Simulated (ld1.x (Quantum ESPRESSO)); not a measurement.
**Building the TM potential for fermium (Fm) (PBE, scalar-relativistic).**

ld1.x (Quantum ESPRESSO) 7.5 input, shortened:

```
&input
   title='Fm', zed=100., rel=1, dft='PBE', iswitch=3,
   config='[Rn] 5f12 6d0 7s1 7p0'
 /
 &inputp
   pseudotype=2, tm=.true., lloc=1,
   nlcc=.true., new_core_ps=.true.
 /
4
7S  1  0   1.00   0.00  2.60  2.60  0.0
6D  3  2   0.00   0.00  3.35  3.35  0.0
5F  4  3  12.00   0.00  0.90  0.90  0.0
7P  2  1   0.00   0.00  4.06  4.06  0.0
 &test
   configts(1)='5f12 6d0 7s1 7p0'
 /
```

- Cutoffs needed: 260 Ry and over 300 Ry (the cutoffs (Ry, on a coarse ladder) from which the occupation-weighted sum of valence levels, in a spherical-Bessel basis at the reference potential, stays within 10 and 1 mRy of its value at 400 Ry)
- Ghost test: no extra level below or beside the all-electron valence levels (s, d, f, p tested) (spherical-Bessel basis up to 400 Ry, 20 bohr box)
- Configuration tests: 1 of 7 tests not solved or not reliable; not counted: 5f11 6d0 7s0 7p0 (solver errors, printed error -1.7 eV)

Run time: the calculation behind this took 6.6 s on one thread (processor not recorded).
